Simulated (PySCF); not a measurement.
**Relativistic terms along the 18-electron series**

Hartree-Fock calculated with PySCF 2.14 for the closed shells 1s1/2, 2s1/2, 2p1/2, 2p3/2, 3s1/2, 3p1/2, 3p3/2, each ion in its own even-tempered s, p basis with a Gaussian nucleus. DC is four-component Dirac-Coulomb; Gaunt and Breit enter at first order (for levels, after relaxing the spinors in their mean field); X2C-1e keeps the bare 1/r₁₂; QED is absent.

Interval 4p3/2 − 4p1/2 (empty levels) in eV:

```json
{"ion": "Fe⁸⁺", "bare X2C-1e": "0.4783", "screened X2C-1e": "0.4412", "DC": "0.4347", "DC+Breit": "0.4234", "bare/DC+Breit": "1.130", "screened/DC+Breit": "1.042"}
{"ion": "Br¹⁷⁺", "bare X2C-1e": "3.093", "screened X2C-1e": "2.912", "DC": "2.887", "DC+Breit": "2.831", "bare/DC+Breit": "1.092", "screened/DC+Breit": "1.029"}
{"ion": "Rh²⁷⁺", "bare X2C-1e": "11.59", "screened X2C-1e": "11.05", "DC": "11.00", "DC+Breit": "10.83", "bare/DC+Breit": "1.070", "screened/DC+Breit": "1.021"}
{"ion": "Xe³⁶⁺", "bare X2C-1e": "28.54", "screened X2C-1e": "27.43", "DC": "27.34", "DC+Breit": "26.98", "bare/DC+Breit": "1.058", "screened/DC+Breit": "1.017"}
{"ion": "Eu⁴⁵⁺", "bare X2C-1e": "60.64", "screened X2C-1e": "58.58", "DC": "58.49", "DC+Breit": "57.80", "bare/DC+Breit": "1.049", "screened/DC+Breit": "1.013"}
{"ion": "Re⁵⁷⁺", "bare X2C-1e": "141.5", "screened X2C-1e": "137.3", "DC": "137.3", "DC+Breit": "135.9", "bare/DC+Breit": "1.041", "screened/DC+Breit": "1.010"}
{"ion": "At⁶⁷⁺", "bare X2C-1e": "265.1", "screened X2C-1e": "257.9", "DC": "258.3", "DC+Breit": "255.8", "bare/DC+Breit": "1.036", "screened/DC+Breit": "1.008"}
{"ion": "Cf⁸⁰⁺", "bare X2C-1e": "553.7", "screened X2C-1e": "539.7", "DC": "541.7", "DC+Breit": "536.7", "bare/DC+Breit": "1.032", "screened/DC+Breit": "1.006"}
{"ion": "Bh⁸⁹⁺", "bare X2C-1e": "887.4", "screened X2C-1e": "865.3", "DC": "870.1", "DC+Breit": "862.1", "bare/DC+Breit": "1.029", "screened/DC+Breit": "1.004"}
```

The bare one-electron operator overshoots most at low Z (ratio 1.13 for Fe⁸⁺, 1.03 for Bh⁸⁹⁺), because the two-electron spin-orbit terms, set mainly by the inner electrons, fall against the nuclear term as σ/Z; here (ratio − 1) × Z is 3.4 for the first ion and 3.1 for the last. From Z = 35 to 107 the DC+Breit interval grows as Z to the power 5.12.

Timing: 9 timed runs behind this needed 56 s to 2.3 min of wall time each (median 88 s), on one thread of various Arm Neoverse and Intel Xeon processors. The hosts were shared, so the times are rough.
